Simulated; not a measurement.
Ideal-gas functions of `F[SiH]1CC1` at 500 K and 1 bar, from a frequency run at PBE0-D4/def2-TZVP.

Molar mass 76.15 g/mol, point group Cs (symmetry number 1), electronic degeneracy 1, moments of inertia 38.221, 115.455, 119.8 u Å². Harmonic wavenumbers (cm⁻¹, unscaled): 221, 233, 512, 629, 696, 706, 732, 773, 868, 919, 965, 1026, 1032, 1186, 1406, 1421, 2284, 3130, 3133, 3202, 3217.

Use S(trans) = R[1.5 ln M + 2.5 ln T − 1.1517]; rotational temperatures θ = 24.2544 K / I; S(rot) = R[ln(√π/σ · √(T³/θAθBθC)) + 1.5]; for each mode x = 1.438777 ν̃/T, S = R[x/(eˣ − 1) − ln(1 − e⁻ˣ)] and H = RT x/(eˣ − 1); 1 cm⁻¹ = 0.0119627 kJ/mol; R = 8.31446 J/(mol·K).

**Question.** By hand: the entropy, in J/(mol·K).

**Answer.** Translation 173.6. Rotation: θ = 0.6346, 0.2101, 0.2025 K, giving 109.8. Vibration, mode by mode: 12.22, 11.79, 5.81, 4.43, 3.80, 3.72, 3.50, 3.19, 2.58, 2.29, 2.07, 1.80, 1.77, 1.25, 0.75, 0.72, 0.09, 0.01, 0.01, 0.01, 0.01, in all 61.8. Electronic 0.0. Sum 345.2 J/(mol·K).

**Question.** By hand: H − E and G − E in kJ/mol, counted from the electronic energy.

**Answer.** Zero-point energy ½ × 28291 × 0.0119627 = 169.2; thermal vibration 19.1; translation, rotation and pV give 4 RT = 16.6. H − E = 204.9 kJ/mol, and G − E = 204.9 − 500 × 345.2/1000 = 32.3 kJ/mol.

Vibration gives 18 % of the entropy.

Wall times of runs on this molecule (9 atoms): PBE0-D4/def2-TZVP relaxation, 29 s; PBE0-D4/def2-TZVP vibrational analysis, 2.2 min. They ran on 2 threads of Intel Xeon Platinum 8259CL. The hosts were shared, and the program was a development build.
